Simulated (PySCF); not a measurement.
A small calculation by hand: oscillator strength and radiative lifetime

Ga(F)(OH)2(OH2) (FGaH₄O₃), SMILES O.[F][Ga]([OH])[OH] (of its parts, which are bonded in the computed structure), neutral, multiplicity 1.

Geometry optimised at ωB97X-D3(BJ)/def2-SVP. The structure was generated by enumeration; whether it is a known compound was not checked. One conformer was computed; it need not be the lowest.

TDA-PBE/def2-SVPD run with PySCF puts the first singlet state with f over 0.02 at 5.71 eV (vertical), with the transition dipole (-0.382, -0.181, 0.426) in atomic units.

Q: Find the oscillator strength, the wavelength and the radiative lifetime that this transition would have in vacuum if emission retraced absorption.

A: 
|μ|² = 0.3602 au, so |μ| = 1.53 D. ΔE = 5.71/27.211 = 0.2098 hartree. f = (2/3) ΔE |μ|² = 0.050 (the program prints 0.050).
λ = 1239.84/5.71 = 217 nm; ν = 46054 cm⁻¹.
Einstein's coefficient A = 0.6670 ν² f s⁻¹ (ν in cm⁻¹) = 7.1e7 s⁻¹, so τ = 1/A = 14 ns. This state is S2; the lower singlet has f = 0.003. The figure is the radiative limit of this one transition; relaxation, internal conversion, crossing to triplets and a medium change what is measured.
